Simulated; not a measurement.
Reactions of `CO[SiH](O)Br`.

Gas-phase electronic energies from the program, PBE0-D4/def2-TZVP geometries. CCSD(T)/CBS adds triple-zeta CCSD(T) − MP2 to the extrapolated MP2 energy (def2 sets, frozen cores). This one scheme is used for every species, atoms too. Functionals use def2-TZVPP. No spin–orbit coupling; open shells (•) take unrestricted orbitals. Spin–orbit coupling would lower the free atoms: a little for C, O, Si; clearly for Br. Elements past krypton have def2 core potentials. For Br, Mo, Sn outer-core shells are correlated without core-valence functions, so the limit isn't a true one: a few kJ/mol of doubt a bond, and 10 to 20 or more in all where bonds break to atoms. Scalar relativity is left out up to krypton. One conformer a species, not always the lowest. Close contacts that the SMILES don't draw, and that count in the energies: O···B 1.75 Å in `BC(C)=O`.

| reaction | ωB97M-V (kJ/mol) | r2SCAN-D4 (kJ/mol) |
| --- | --- | --- |
| `CO[SiH](O)Br` + `C[CH]1[CH2][AlH]1` → `C[SiH](O)Br` + `CO[CH]1[CH2][AlH]1` | 135 | 131 |
| `CO[SiH](O)Br` + H₂O → `O[SiH](O)Br` + CH₃OH | 2 | 1 |
| `CO[SiH](O)Br` + `CO[SiH]([SiH3])S` → `CO[SiH](Br)OC` + `O[SiH]([SiH3])S` | 12 | 12 |
| `CO[SiH](O)Br` + `F[CH2][SnH2][SH]` → `CO[SiH](O)S` + `F[CH2][SnH2][Br]` | -2 | -3 |
| `CO[SiH](O)Br` + `[NH2][Mo]([F])(=[S])=[S]` → `CO[SiH](N)Br` + `[OH][Mo]([F])(=[S])=[S]` | 32 | 30 |
| `CO[SiH](O)Br` → HBr + `CO[Si]O` | 231 | 253 |
| `CO[SiH](O)Br` → Br• + C• + 5 H• + 2 O• + Si• | 3745 | 3748 |
| `CO[SiH](O)Br` + `BC(C)=O` → `B[SiH](O)OC` + `CC(=O)Br` | 157 | 147 |
| `CO[SiH](O)Br` + `O[SiH3]` → `O[SiH](Br)O[SiH3]` + CH₃OH | -15 | -15 |
| `CO[SiH](O)Br` + `[OH][AlH2]` → `O[SiH](Br)[O][AlH2]` + CH₃OH | -21 | -20 |

Question: Give the CCSD(T)/CBS values in the same order. (Best estimate.)

Answer: the program gave: 140, 6, 11, -1, 38, 243, 3761, 150, -17, -22 kJ/mol.

Largest T1 diagnostic: 0.025, for `[OH][Mo]([F])(=[S])=[S]`.

Wall-clock times of runs on species here (2 to 13 atoms): PBE0-D4/def2-TZVPP single point (25 runs), 0.2 to 14 s each on 2 to 4 threads, plus one NVIDIA H100 GPU for one of the runs; PBE0-D4/def2-TZVP vibrational analysis (18 runs), 0.8 s to 10 min each on 2 to 4 threads. They ran on various AMD EPYC, Arm Neoverse and Intel Xeon processors (where recorded). Some hosts and some GPUs were shared, so the times are rough. The program was a development build.
